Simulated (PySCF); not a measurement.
Run record: geometry optimisation, PtCp(CN)(PH3), `N#[C][Pt+]1234(<-[PH3])<-[cH]5[cH]->1[cH]->2[cH-]->3[cH]->45`.

Computed with PBE0-D3(BJ)/def2-SVP geometry optimisation, gas phase, def2 core potentials past Kr (PySCF 2.14.0). Start geometry: GFN2-xTB. A driver script takes a list of jobs; this job's settings line and coordinates (Å) are shown.

Input:
```
{"job": {"xc": "PBE0", "basis": "def2-SVP", "d3": "d3bj", "grid": 1, "maxiter": 30, "shake": 0.03, "kind": "geom"}, "charge": 0, "multiplicity": 1}
Pt     0.249970    -0.013960    -0.514680
C      1.410940     0.240330     1.237220
C      0.820520    -1.084500     1.343530
C     -0.399130    -0.943880     1.501650
C     -0.830930     0.428300     1.489790
C      0.359030     1.201990     1.456610
H      2.511930     0.479880     1.298990
H      1.507710    -1.967430     1.428070
H     -1.202960    -1.728720     1.780030
H     -1.802930     0.836740     1.805250
H      0.454490     2.240880     1.642380
C      1.629720     0.090600    -1.853230
N      2.378360     0.131970    -2.670510
P     -1.436600     0.023310    -2.087330
H     -2.373730    -1.005430    -2.118290
H     -1.042970    -0.041580    -3.421270
H     -2.261970     1.110910    -2.257960
```

Output:
```
step   0  E = -748.06539815  max force = 0.253785
step   1  E = -748.11818430  max force = 0.044142
step   2  E = -748.12388240  max force = 0.011944
step   3  E = -748.12630322  max force = 0.011036
step   4  E = -748.12682466  max force = 0.008997
step   5  E = -748.12701480  max force = 0.003537
step   6  E = -748.12705607  max force = 0.002194
step   7  E = -748.12708622  max force = 0.002121
step   8  E = -748.12712249  max force = 0.002214
step   9  E = -748.12716164  max force = 0.001870
... (5 lines left out)
step  15  E = -748.12730746  max force = 0.000512
step  16  E = -748.12732387  max force = 0.000785
step  17  E = -748.12733571  max force = 0.000694
step  18  E = -748.12734589  max force = 0.000495
step  19  E = -748.12735907  max force = 0.000484
step  20  E = -748.12737929  max force = 0.001057
step  21  E = -748.12740321  max force = 0.001361
step  22  E = -748.12742227  max force = 0.001043
step  23  E = -748.12743428  max force = 0.000698
step  24  E = -748.12744123  max force = 0.000329
optimisation converged
```

Energies in Eh; «max force» is the largest Cartesian gradient component in Eh/bohr.

Give the first gradient maximum in eV/Å.

With 1 Eh/bohr = 51.422 eV/Å, 13.050 eV/Å.

In short: final energy -748.12744 Eh after 24 steps; dipole 6.51 D.

Give the final coordinates.

0.179 Å rms from the input after alignment:
```
atom  x, y, z in Å
Pt1    0.1584    0.0947   -0.4961
C2     1.3861    0.3594    1.3842
C3     1.0072   -1.0434    1.4537
C4    -0.3787   -1.1053    1.5733
C5    -0.8838    0.2522    1.5559
C6     0.2213    1.1490    1.5769
H7     2.4079    0.7316    1.3221
H8     1.6915   -1.8866    1.3777
H9    -0.9849   -2.0093    1.6009
H10   -1.9292    0.5359    1.6753
H11    0.1766    2.2349    1.6302
C12    1.5212    0.0893   -1.8907
N13    2.3298    0.0870   -2.7298
P14   -1.3528    0.1196   -2.1232
H15   -2.1903   -1.0129   -2.3076
H16   -0.8534    0.2786   -3.4362
H17   -2.3553    1.1248   -2.1062
```

Estimate the wall time. Hardware: one thread, INTEL XEON PLATINUM 8581C at 2.10 GHz (x86_64), no GPU, shared host with 80 logical CPUs at a one-minute load of 12. And the peak memory of the process?

About 8.8 min, with 0.87 GiB resident at the peak, the Python interpreter and its libraries included.
Labels such as C1 count atoms from 1, the log's own numbers from 0.

Time and hardware: the PBE0-D3(BJ)/def2-SVP geometry optimisation behind this (17 atoms in its input) took 8.8 min of wall time on one thread of Intel Xeon Platinum 8581C. The machine was shared with other jobs, which can slow a run.
